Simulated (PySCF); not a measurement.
## Finite-field polarisability of Ge²⁺ (germanium, charge +2)

[Ar] 3d10 4s2, closed-shell 1S. Computed with PySCF 2.14 in ANO-RCC-VTZP (6s5p3d1f, 43 functions), with the spin-free X2C one-electron Hamiltonian (Gaussian nucleus). Frozen: [Ar] 3d10. Energy changes in a uniform field (μhartree):

```json
{"axis": "x", "F (au)": "0.0041", "HF": "-99.768", "MP2": "-96.201", "CCSD": "-94.483", "CCSD(T)": "-94.483"}
{"axis": "x", "F (au)": "0.0082", "HF": "-399.075", "MP2": "-384.811", "CCSD": "-377.936", "CCSD(T)": "-377.936"}
```

Question: Derive α along x at CCSD(T) from the two fields.

Answer: With ΔE = −αF²/2 − γF⁴/24, α = −(16 ΔE(F) − ΔE(2F))/(6F²) = 11.24 bohr³.

Question: And the mean polarisability at each level?

Answer: HF 11.87, MP2 11.45, CCSD 11.24, CCSD(T) 11.24 bohr³.

The basis has no added diffuse functions, which lowers α.
